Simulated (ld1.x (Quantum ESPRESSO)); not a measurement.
# How hard is this aluminium (Al) ultrasoft potential?

```
Element                 : aluminium
Generator               : ld1.x (Quantum ESPRESSO) 7.5
Type                    : ultrasoft
Functional              : PBEsol
Relativity              : scalar-relativistic
Frozen core             : [Ne]
Valence charge          : 3
Reference configuration : 3s2 3p0.75 (charge +0.25)
Partial waves           : 3s (bound): rcut 1.50, rcutus 1.70 bohr; 3s channel at 0.05 Ry: rcut 1.50, rcutus 1.70 bohr; 3p (bound): rcut 1.40, rcutus 1.90 bohr; 3p channel at 0.4 Ry: rcut 1.40, rcutus 1.90 bohr; 3d channel at -0.15 Ry: rcut 1.35, rcutus 1.85 bohr; 3d channel at 1.75 Ry: rcut 1.35, rcutus 1.85 bohr
Local potential         : all-electron potential smoothed inside 1.55 bohr (lloc = -2)
Core correction         : a·sin(br)/r model core inside 1.00 bohr
Augmentation charge     : built from norm-conserving waves at rcut, not smoothed further
```

The pseudo-atom Hamiltonian at the reference potential is diagonalised in spherical Bessel functions j_l(qr) that vanish at 20 bohr, with q² up to the cutoff. All-electron valence levels (Ry): 3s -0.6858, 3p -0.3035.

Q: How do the lowest levels (Ry) of each channel move with the cutoff, and are there ghosts?

A:

```
cutoff (Ry)     s #1     s #2     p #1     p #2     d #1    d #2    f #1  Σ f·Δε (mRy)
          8  -0.6790  -0.0725  -0.3031  -0.0180  -0.0007  0.0756  0.0681          14.0
         10  -0.6831  -0.0731  -0.3033  -0.0181  -0.0009  0.0752  0.0681           5.6
         12  -0.6850  -0.0733  -0.3034  -0.0181  -0.0010  0.0749  0.0681           1.7
         15  -0.6856  -0.0734  -0.3035  -0.0181  -0.0011  0.0747  0.0681           0.5
         18  -0.6857  -0.0734  -0.3035  -0.0181  -0.0012  0.0745  0.0681           0.3
         21  -0.6857  -0.0734  -0.3035  -0.0181  -0.0012  0.0744  0.0681           0.3
        400  -0.6858  -0.0735  -0.3035  -0.0181  -0.0013  0.0744  0.0681           0.0
```

Result: no extra level below or beside the all-electron valence levels (s, p, d, f tested); 10 mRy is reached at 10 Ry and 1 mRy at 15 Ry.

The run behind this needed 1.1 s (wall time) on one thread (processor not recorded).
